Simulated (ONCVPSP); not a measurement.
## Fr (Z = 87): ONCV pseudisation with PBEsol, scalar-relativistic reference atom.

ONCVPSP 4.0.1 input, shortened (lines: element, Z, core and valence counts, functional; n l f; lmax; l rc ep ncon nbas qcut; lloc lpopt rc5 dvloc0; l nproj debl; icmod fcfact rcfact), PBEsol, scalar-relativistic:

```
  Fr 87.00   15    1  -116133      upf
    1    0    2.00
    2    0    2.00
    2    1    6.00
    3    0    2.00
    3    1    6.00
    3    2   10.00
    4    0    2.00
    4    1    6.00
    4    2   10.00
    4    3   14.00
    5    0    2.00
    5    1    6.00
    5    2   10.00
    6    0    2.00
    6    1    6.00
    6    2    1.00
    2
    0    4.00    0.47    5    8    1.60
    1    3.90    0.08    5    8    2.30
    2    4.00    0.00    4    8    2.30
    4    5    3.65    3.00
    0    2    3.10
    1    2    2.70
    2    1    3.80
    0    0.00    0.00
```

Q: Is a potential produced?

A: No. ONCVPSP 4.0.1 stopped with "optimize: ERROR ps0norm > uunorm, code will stop": the continuity conditions at rc already need more norm inside rc than the all-electron wave has, so norm conservation cannot be met. It happened in the p channel.

Cost: the ONCVPSP run behind this lasted 2.2 s of wall time on one thread (processor not recorded).
